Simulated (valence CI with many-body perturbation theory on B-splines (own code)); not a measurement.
The numbers below are computed, except where a source is named.
**From CI to CI+MBPT in Db74+**

Method: valence CI with perturbative core correlation (CI+MBPT): three valence electrons over a frozen Dirac-Fock core [Ar] 3d10, radial functions for each j: 11 s, 11 p, 9 d, 7 f, 5 g, 2 h, 1 i, with the one-electron correlation potential Σ1 (screened to all orders), the two-electron term Σ2, the three-electron term Σ3, Breit, model QED; selected single and double excitations, second order for the rest (own B-spline code, finite nucleus).

No measured spectrum was set against this ion. As an estimate, large intervals hold to a few tenths of a per cent, small ones and those within an open d or f shell to about a per cent.

Each rung adds one term. CI alone is the Dirac-Coulomb CI over the frozen core; QED comes last and gives the full result, which names the levels. Energies are above (4s^2 4p1/2) J=1/2 on the same rung, in × 10³ cm⁻¹.

Levels are named by their leading jj configuration (3d3/2^4 stands for four electrons in 3d with j = 3/2), which in mixed levels can hold well under half, so a name can repeat and another be missing. Letters in brackets count levels of one name in rising energy.

| Level | CI alone |
| --- | --- |
| (4s 4p1/2^2) J=1/2 | 1532.1 |
| (4s^2 4p3/2) J=3/2 | 5374.9 |
| (4s 4p1/2 4p3/2) J=3/2 [a] | 6706.8 |
| (4s 4p1/2 4p3/2) J=5/2 | 6831.7 |
| (4s 4p1/2 4p3/2) J=3/2 [b] | 6983.5 |
| (4s 4p1/2 4p3/2) J=1/2 | 7009.4 |
| (4s^2 4d3/2) J=3/2 | 7661.5 |
| (4p1/2^2 4p3/2) J=3/2 | 8507.9 |
| (4s^2 4d5/2) J=5/2 | 8660.0 |
| (4s 4p1/2 4d3/2) J=3/2 [a] | 8870.0 |
| (4s 4p1/2 4d3/2) J=5/2 | 8990.7 |
| (4s 4p1/2 4d3/2) J=1/2 | 9169.1 |
| (4s 4p1/2 4d3/2) J=3/2 [b] | 9207.1 |
| (4s 4p1/2 4d5/2) J=5/2 [a] | 10006 |
| (4s 4p1/2 4d5/2) J=7/2 | 10106 |
| (4s 4p1/2 4d5/2) J=5/2 [b] | 10182 |

Problem. What do these energies become with core correlation, Breit and QED?

Solution. (4s 4p1/2^2) J=1/2 1528.5 (-3.60); (4s^2 4p3/2) J=3/2 5327.0 (-47.91); (4s 4p1/2 4p3/2) J=3/2 [a] 6660.2 (-46.58); (4s 4p1/2 4p3/2) J=5/2 6779.3 (-52.33); (4s 4p1/2 4p3/2) J=3/2 [b] 6927.3 (-56.19); (4s 4p1/2 4p3/2) J=1/2 6951.2 (-58.19); (4s^2 4d3/2) J=3/2 7585.3 (-76.23); (4p1/2^2 4p3/2) J=3/2 8447.1 (-60.81); (4s^2 4d5/2) J=5/2 8574.3 (-85.74); (4s 4p1/2 4d3/2) J=3/2 [a] 8802.5 (-67.51); (4s 4p1/2 4d3/2) J=5/2 8918.1 (-72.58); (4s 4p1/2 4d3/2) J=1/2 9090.6 (-78.46); (4s 4p1/2 4d3/2) J=3/2 [b] 9127.4 (-79.66); (4s 4p1/2 4d5/2) J=5/2 [a] 9922.0 (-84.08); (4s 4p1/2 4d5/2) J=7/2 10017 (-89.63); (4s 4p1/2 4d5/2) J=5/2 [b] 10093 (-88.69).

Problem. How does the ionisation energy move along the ladder, and which term matters most?

Solution. CI alone 6397.2, + Σ1 6399.7, + Σ2 6400.1, + Σ3 6400.0, + Breit 6387.0, + QED 6385.8 eV. The largest step is Breit, -13.1 eV. NIST lists 6380 ± 90 eV (theoretical).

The run behind this took 94 s of wall time on one thread of Arm Neoverse V2. The host was shared with other jobs, which can slow a run.
